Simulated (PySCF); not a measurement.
Lowest triplet excitation (TDA) (eV) of eight compounds of closed-shell metals: TDDFT-PBE beside TDDFT-PBE0, computed with PySCF for isolated molecules in the bases named; differences from unrounded values. The eight are the first of their class met in an unordered collection, after screening for sound electronic states; none was chosen by its value. Each molecule has one DFT geometry for both levels.

| molecule | basis | TDDFT-PBE0 | TDDFT-PBE | difference |
|---|---|---|---|---|
| GaHBr₂, SMILES [Br][GaH][Br] | def2-SVPD | 5.17 | 4.53 | -0.64 |
| Ga(OH)3(OH2) (GaH₅O₄), SMILES O.[OH][Ga]([OH])[OH] (of its parts, which are bonded in the computed structure), neutral, multiplicity 1 | def2-SVPD | 6.09 | 5.09 | -1.00 |
| Ga(H)2(Et) (C₂H₇Ga), SMILES C[CH2][GaH2] | def2-SVPD | 4.32 | 3.92 | -0.41 |
| CH₅FGaNO, SMILES C[O][Ga]([NH2])[F] | def2-SVPD | 5.01 | 4.32 | -0.70 |
| Al(CF3)(F)(OH) (CHAlF4O), SMILES [C](F)(F)([Al]([F])[OH])F | def2-SVPD | 6.49 | 5.75 | -0.74 |
| CH2AlF3O2, SMILES [OH][Al]([OH])[C](F)(F)F | def2-SVPD | 6.64 | 5.73 | -0.90 |
| Ga(H)2(nPr) (C3H9Ga), SMILES [GaH2][CH2]CC | def2-SVPD | 4.38 | 3.97 | -0.41 |
| Ga(OH)(SiH3)2 (GaH7OSi2), SMILES [OH][Ga]([SiH3])[SiH3] | def2-SVPD | 3.57 | 3.39 | -0.18 |

TDDFT-PBE lies below TDDFT-PBE0 in 8 and above it in 0 of the eight; the mean signed difference is -0.62 and the largest -1.00 eV.
